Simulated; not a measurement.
Values are calculated unless marked as measured or tabulated.
Task: These are the eigenvalues of the occupied orbitals of an atom or ion with whole-number occupations (eV). Code: a radial shooting solver on a logarithmic mesh with Libxc functionals. Model: scalar-relativistic Kohn-Sham, exchange-only LDA, spin-polarised, spherical densities, point nucleus.

1s up: -104214.0
1s down: -104213.9
2s up: -19193.46
2s down: -19193.40
2p up: -16178.53
2p down: -16178.44
3s up: -4797.732
3s down: -4797.655
3p up: -3951.283
3p down: -3951.198
3d up: -3167.106
3d down: -3167.028
4s up: -1213.441
4s down: -1213.318
4p up: -936.5646
4p down: -936.4315
4d up: -641.4022
4d down: -641.2570
4f up: -322.1510
4f down: -321.9981
5s up: -291.7661
5s down: -291.4299
5p up: -208.7128
5p down: -208.3119
5d up: -118.1577
5d down: -117.4026
6s up: -82.2262
6s down: -79.2890
6p up: -61.4873

Which element is it, and in what charge state? The configuration may be excited. Open shells, if any, are filled with parallel spins first.

Result: Z = 88, radium, charge +5: Ra5+ in [Hg] 6p3. The list shows which subshells hold electrons but not how many an open one holds; the 1s level, -3829.8 hartree, gives Z - s = 87.5 by -(Z - s)^2/2, which with screening and relativity narrows Z to a few neighbours, and the depths of the outer levels then fix element, charge and occupations together.

Cost: the calculation behind this took 0.52 s of wall time on one thread (processor not recorded).
